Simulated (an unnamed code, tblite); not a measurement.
Species of one formula, C₁₅H₁₅Br₃MnN₃ (quintet), each relaxed with r2SCAN-D4/def2-SVP in the unnamed code.

The xTB rows come from tblite. Correlated methods freeze 50 core orbitals; core or outer-core shells of Br, Mn are correlated, in sets that lack core-valence functions. Single mean-field runs in def2-SVP, def2-TZVP are fitted with def2-universal-jkfit.

Run but left out: HF/STO-3G, HF/def2-SVP, MP2/def2-SVP (A: ⟨S²⟩ 7.94 to 8.82, where a pure state has 6.00).

A: At r2SCAN-D4/def2-TZVP, r2SCANh-D4/def2-TZVP, PBE0-D4/def2-SVP, PBE0-D4/def2-TZVP the charge 0 quintet is spin-contaminated (final ⟨S²⟩ up to 6.20, 6.00 for a pure state). B: At r2SCAN-D4/def2-TZVP, r2SCANh-D4/def2-TZVP, PBE0-D4/def2-SVP, PBE0-D4/def2-TZVP the charge 0 quintet is spin-contaminated (final ⟨S²⟩ up to 6.21, 6.00 for a pure state).

Other spin states weren't relaxed.

A: mer-MnBr3(py)3 (C15H15Br3MnN3)

B: fac-MnBr3(py)3 (C₁₅H₁₅Br₃MnN₃)

**Question.** Estimate which lies lowest at each level, and how far above it the others are (kJ/mol).

**Answer.** 
| level | A | B |
| --- | --- | --- |
| GFN1-xTB | 0.0 | 12.3 |
| GFN2-xTB | 0.0 | 38.7 |
| PBE-D4/def2-SVP | 0.0 | 48.9 |
| PBE-D4/def2-TZVP | 0.0 | 44.9 |
| r2SCAN-D4/def2-TZVP | 0.0 | 49.4 |
| r2SCANh-D4/def2-TZVP | 0.0 | 52.2 |
| PBE0-D4/def2-SVP | 0.0 | 58.2 |
| PBE0-D4/def2-TZVP | 0.0 | 53.6 |
| RPA@PBE/def2-SVP | 0.0 | 63.0 |
Point groups (tolerance 0.1 Å): A C2, B not assigned. A and B have the same bonds, so they are conformers or stereoisomers.

The unnamed code was a development build.
